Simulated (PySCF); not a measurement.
PySCF input (M06-2X/def2-TZVPD):

```python
from pyscf import gto, scf, dft

mol = gto.M(
    atom='''
    C    -2.42956915    0.23161949   -0.22362836
    C    -1.02485410    0.41971847    0.35357583
    C    -0.01323258   -0.33430258   -0.50003007
    S     1.66925762   -0.19644793    0.26799349
    H    -2.72075701   -0.81937018   -0.22368972
    H    -3.15000360    0.77896397    0.38257465
    H    -2.49480775    0.60946303   -1.24472208
    H    -0.77171117    1.48264684    0.37504922
    H    -0.99174765    0.05270141    1.38202476
    H     0.06069889    0.03953640   -1.51904958
    H    -0.19531939   -1.40974798   -0.51169328
    H     1.90783705    1.11569498    0.04633173
    H     2.45362390   -0.60893391   -0.75422594
    ''',
    basis='def2-tzvpd',
    charge=1,
    spin=0,
    verbose=4,
)

mf = dft.RKS(mol, xc='m062x').density_fit(auxbasis='def2-universal-jkfit')
mf.grids.level = 4
mf.conv_tol = 1e-9
mf.max_cycle = 100
mf.max_memory = 1500
mf.kernel()
if not mf.converged:
    mf = mf.newton()
    mf.kernel(mf.make_rdm1())
mf.analyze()
```

Output:

```
PySCF version 2.14.0

[INPUT] verbose = 4
[INPUT] num. atoms = 13
[INPUT] num. electrons = 42
[INPUT] charge = 1
[INPUT] spin (= nelec alpha-beta = 2S) = 0
[INPUT] symmetry False subgroup None
[INPUT] Mole.unit = angstrom
[INPUT] Symbol           X                Y                Z      unit          X                Y                Z       unit  Magmom
[INPUT]  1 C     -2.429569150000   0.231619490000  -0.223628360000 AA   -4.591220294192   0.437697401211  -0.422596354086 Bohr   0.0
[INPUT]  2 C     -1.024854100000   0.419718470000   0.353575830000 AA   -1.936693566638   0.793152957721   0.668161482966 Bohr   0.0
[INPUT]  3 C     -0.013232580000  -0.334302580000  -0.500030070000 AA   -0.025005952121  -0.631740318936  -0.944919886347 Bohr   0.0
[INPUT]  4 S      1.669257620000  -0.196447930000   0.267993490000 AA    3.154439733143  -0.371232785438   0.506434299266 Bohr   0.0
[INPUT]  5 H     -2.720757010000  -0.819370180000  -0.223689720000 AA   -5.141485600391  -1.548385234836  -0.422712307681 Bohr   0.0
[INPUT]  6 H     -3.150003600000   0.778963970000   0.382574650000 AA   -5.952644095394   1.472028564204   0.722961310701 Bohr   0.0
[INPUT]  7 H     -2.494807750000   0.609463030000  -1.244722080000 AA   -4.714503380942   1.151718209748  -2.352183832399 Bohr   0.0
[INPUT]  8 H     -0.771711170000   1.482646840000   0.375049220000 AA   -1.458322758568   2.801796467052   0.708740309032 Bohr   0.0
[INPUT]  9 H     -0.991747650000   0.052701410000   1.382024760000 AA   -1.874131443181   0.099591231278   2.611648293768 Bohr   0.0
[INPUT] 10 H      0.060698890000   0.039536400000  -1.519049580000 AA    0.114704278165   0.074712967951  -2.870587675836 Bohr   0.0
[INPUT] 11 H     -0.195319390000  -1.409747980000  -0.511693280000 AA   -0.369100153917  -2.664037586859  -0.966960158980 Bohr   0.0
[INPUT] 12 H      1.907837050000   1.115694980000   0.046331730000 AA    3.605289514798   2.108357950752   0.087554280577 Bohr   0.0
[INPUT] 13 H      2.453623900000  -0.608933910000  -0.754225940000 AA    4.636677183687  -1.150718317861  -1.425280462643 Bohr   0.0

nuclear repulsion = 173.035910936822
number of shells = 100
number of NR pGTOs = 327
number of NR cGTOs = 238
basis = def2-tzvpd
ecp = {}

******** <class 'pyscf.df.df_jk.DFRKS'> ********
method = DFRKS
initial guess = minao
damping factor = 0
level_shift factor = 0
DIIS = <class 'pyscf.scf.diis.CDIIS'>
diis_start_cycle = 1
diis_space = 8
diis_damp = 0
SCF conv_tol = 1e-09
SCF conv_tol_grad = None
SCF max_cycles = 100
direct_scf = False
XC library pyscf.dft.libxc version 7.1.2
    S. Lehtola, C. Steigemann, M. J. T. Oliveira, and M. A. L. Marques,  SoftwareX 7, 1–5 (2018)
XC functionals = m062x
    Y. Zhao and D. G. Truhlar,  Theor. Chem. Acc. 120, 215 (2008)
    Y. Zhao and D. G. Truhlar,  Theor. Chem. Acc. 120, 215 (2008)
radial grids:
    Treutler-Ahlrichs [JCP 102, 346 (1995); DOI:10.1063/1.469408] (M4) radial grids

becke partition: Becke, JCP 88, 2547 (1988); DOI:10.1063/1.454033
pruning grids: <function nwchem_prune>
grids dens level: 4
symmetrized grids: False
atomic radii adjust function: <function treutler_atomic_radii_adjust>
small_rho_cutoff = 0
Set gradient conv threshold to 3.16228e-05
Initial guess from minao.
[...]
cycle= 9 E= -517.608757345026  delta_E= -8.56e-10  |g|= 1.16e-05  |ddm|= 0.000141
  HOMO = -0.568768303523637  LUMO = -0.187076955493485  gap/eV = 10.38635
Extra cycle  E= -517.608757345059  delta_E= -3.25e-11  |g|= 7.47e-06  |ddm|= 3.74e-05
converged SCF energy = -517.608757345059
**** SCF Summaries ****
Total Energy =                        -517.608757345058848
Nuclear Repulsion Energy =             173.035910936821836
One-electron Energy =                -1043.107870854153589
Two-electron Energy =                  352.463202572272792
Two-electron Coulomb Energy =          397.457606703854481
DFT Exchange-Correlation Energy =      -44.994404131581703
HOMO-LUMO gap [eV] =                    10.386350611742635
**** MO energy ****
MO #1   energy= -90.2080853618265  occ= 2
MO #2   energy= -10.7895307167993  occ= 2
MO #3   energy= -10.7212258076555  occ= 2
MO #4   energy= -10.6770121829765  occ= 2
MO #5   energy= -8.56519515998316  occ= 2
MO #6   energy= -6.48365360142703  occ= 2
MO #7   energy= -6.48316523758186  occ= 2
MO #8   energy= -6.48069927067503  occ= 2
MO #9   energy= -1.15642669789212  occ= 2
MO #10  energy= -1.05549933633819  occ= 2
MO #11  energy= -0.948113718723175 occ= 2
MO #12  energy= -0.860166527705633 occ= 2
MO #13  energy= -0.775325418721373 occ= 2
MO #14  energy= -0.755603160943549 occ= 2
MO #15  energy= -0.713265474106265 occ= 2
MO #16  energy= -0.672710582490757 occ= 2
MO #17  energy= -0.649898694840675 occ= 2
MO #18  energy= -0.622524398704289 occ= 2
MO #19  energy= -0.586380715830005 occ= 2
MO #20  energy= -0.577831764386855 occ= 2
MO #21  energy= -0.568768303523637 occ= 2
MO #22  energy= -0.187076955493485 occ= 0
MO #23  energy= -0.179673515669014 occ= 0
MO #24  energy= -0.161448850413928 occ= 0
MO #25  energy= -0.1149047891519   occ= 0
MO #26  energy= -0.108751214476712 occ= 0
MO #27  energy= -0.104027010864542 occ= 0
MO #28  energy= -0.076809896455255 occ= 0
MO #29  energy= -0.0741708504317885 occ= 0
MO #30  energy= -0.0687219859171774 occ= 0
MO #31  energy= -0.0555227189348734 occ= 0
MO #32  energy= -0.0494180299951431 occ= 0
MO #33  energy= -0.0423719873387861 occ= 0
MO #34  energy= -0.0340995684703633 occ= 0
MO #35  energy= -0.0150359483718554 occ= 0
MO #36  energy= -0.0111885064936337 occ= 0
MO #37  energy= 0.00464477101580184 occ= 0
MO #38  energy= 0.00840774249708547 occ= 0
MO #39  energy= 0.026778381440058  occ= 0
MO #40  energy= 0.0301776687223829 occ= 0
MO #41  energy= 0.0369763679095196 occ= 0
MO #42  energy= 0.042919071228127  occ= 0
MO #43  energy= 0.0466600445083368 occ= 0
MO #44  energy= 0.052387790953576  occ= 0
MO #45  energy= 0.0592559111317787 occ= 0
MO #46  energy= 0.0648446722764332 occ= 0
MO #47  energy= 0.0722134122081608 occ= 0
MO #48  energy= 0.0787821048450104 occ= 0
MO #49  energy= 0.0950049797705068 occ= 0
MO #50  energy= 0.103147360977997  occ= 0
MO #51  energy= 0.116027233898189  occ= 0
MO #52  energy= 0.12216306724263   occ= 0
MO #53  energy= 0.125061942995162  occ= 0
MO #54  energy= 0.133387965529518  occ= 0
MO #55  energy= 0.141042178169413  occ= 0
MO #56  energy= 0.144551078203241  occ= 0
MO #57  energy= 0.152670395458723  occ= 0
MO #58  energy= 0.156105224720969  occ= 0
MO #59  energy= 0.164673099137747  occ= 0
MO #60  energy= 0.168592435810126  occ= 0
MO #61  energy= 0.172459280712168  occ= 0
MO #62  energy= 0.175641481642081  occ= 0
MO #63  energy= 0.177946383898246  occ= 0
MO #64  energy= 0.186944112105499  occ= 0
MO #65  energy= 0.195973481424048  occ= 0
MO #66  energy= 0.20414155742314   occ= 0
MO #67  energy= 0.214626451362242  occ= 0
MO #68  energy= 0.216957949798999  occ= 0
MO #69  energy= 0.220617698035983  occ= 0
MO #70  energy= 0.223739944619918  occ= 0
MO #71  energy= 0.229351927735612  occ= 0
MO #72  energy= 0.245793554549174  occ= 0
MO #73  energy= 0.256182745235696  occ= 0
MO #74  energy= 0.27136629706161   occ= 0
MO #75  energy= 0.281537253172274  occ= 0
MO #76  energy= 0.286738303616385  occ= 0
MO #77  energy= 0.29976348548094   occ= 0
MO #78  energy= 0.302405088174043  occ= 0
MO #79  energy= 0.305934776802276  occ= 0
MO #80  energy= 0.309360777903579  occ= 0
MO #81  energy= 0.314041882218198  occ= 0
MO #82  energy= 0.332765301118505  occ= 0
MO #83  energy= 0.339821289775395  occ= 0
MO #84  energy= 0.352748451664159  occ= 0
MO #85  energy= 0.355289306931306  occ= 0
MO #86  energy= 0.355775273221923  occ= 0
MO #87  energy= 0.37337277238069   occ= 0
MO #88  energy= 0.388109171475455  occ= 0
MO #89  energy= 0.401331010832117  occ= 0
MO #90  energy= 0.417149942924609  occ= 0
MO #91  energy= 0.439372773159013  occ= 0
MO #92  energy= 0.445446621990769  occ= 0
MO #93  energy= 0.457067073158048  occ= 0
MO #94  energy= 0.474266991219772  occ= 0
MO #95  energy= 0.485367121134621  occ= 0
MO #96  energy= 0.490882133261212  occ= 0
MO #97  energy= 0.50086529663695   occ= 0
MO #98  energy= 0.512007856133834  occ= 0
MO #99  energy= 0.52888466534506   occ= 0
MO #100 energy= 0.536980265907893  occ= 0
MO #101 energy= 0.567817306074436  occ= 0
MO #102 energy= 0.571420928890256  occ= 0
MO #103 energy= 0.576713629161938  occ= 0
MO #104 energy= 0.57899202835524   occ= 0
MO #105 energy= 0.589483096720928  occ= 0
MO #106 energy= 0.597368261078609  occ= 0
MO #107 energy= 0.60667954840033   occ= 0
[...]
```
